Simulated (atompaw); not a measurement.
plutonium (Pu): PAW (atompaw) pseudisation with PBEsol, scalar-relativistic reference atom.

plutonium, PAW, made with atompaw 4.2.0.5 (PBEsol, scalar-relativistic). Core [Xe] 4f14 5d10, reference 5f5.5 6s2 6p6 6d0.5 7s2 7p0. Waves: 6s (bound): rc 2.55 bohr; 7s (bound): rc 2.65 bohr; 6p (bound): rc 2.60 bohr; 7p (bound, empty): rc 2.65 bohr; 6d (bound): rc 2.65 bohr; 6d channel at 2.85 Ry: rc 2.65 bohr; 5f (bound): rc 2.65 bohr; 5f channel at 0.25 Ry: rc 1.55 bohr. Local part: troulliermartins scheme with l = 4 at 1 Ry, radius 1.85 bohr. Core correction: smooth core density matched at 2.25 bohr. Augmentation charge: sinc compensation charge, radius 1.95 bohr; PAW radius 2.65 bohr; waves and projectors: custom polynom2 7 10 vanderbiltortho.

All-electron outer shells of the reference configuration (PBEsol, scalar-relativistic, ld1.x):

```json
{"shell": "5p", "level (eV)": "-225.06", "outermost node (bohr)": "0.39", "outermost maximum (bohr)": "0.67"}
{"shell": "5d", "level (eV)": "-107.98", "outermost node (bohr)": "0.41", "outermost maximum (bohr)": "0.76"}
{"shell": "6s", "level (eV)": "-50.56", "outermost node (bohr)": "0.75", "outermost maximum (bohr)": "1.29"}
{"shell": "6p", "level (eV)": "-23.57", "outermost node (bohr)": "0.85", "outermost maximum (bohr)": "1.56"}
{"shell": "7s", "level (eV)": "-4.17", "outermost node (bohr)": "1.68", "outermost maximum (bohr)": "3.43"}
{"shell": "5f", "level (eV)": "-3.54", "outermost node (bohr)": "0.42", "outermost maximum (bohr)": "0.98"}
{"shell": "6d", "level (eV)": "-1.78", "outermost node (bohr)": "1.03", "outermost maximum (bohr)": "2.38"}
{"shell": "7p", "level (eV)": "-1.03", "outermost node (bohr)": "2.16", "outermost maximum (bohr)": "4.99"}
```

(1) Estimate the cutoffs (Ry, on a coarse ladder) from which the occupation-weighted sum of valence levels, in a spherical-Bessel basis at the reference potential, stays within 10 and 1 mRy of its value at 400 Ry.

(2) What does a ghost test show?

(3) Is the overlap operator S = 1 + Σ q|β⟩⟨β| positive definite (Bessel basis up to 400 Ry)?

## Answers

(1) 40 Ry and 90 Ry.

(2) Ghost states, extra bound levels that the all-electron valence spectrum of the same l lacks: s at -89.8 eV, p at -19.5 eV. A true bound ghost makes a file unfit for plane-wave use. The logarithmic derivative shows an extra or strongly shifted pseudo pole above the reference energy (f near 0.52 Ry).

(3) Yes: its lowest eigenvalue is 0.32 (f channel).

Run time: the atompaw run behind this needed 21 s of wall time on one thread (processor not recorded).
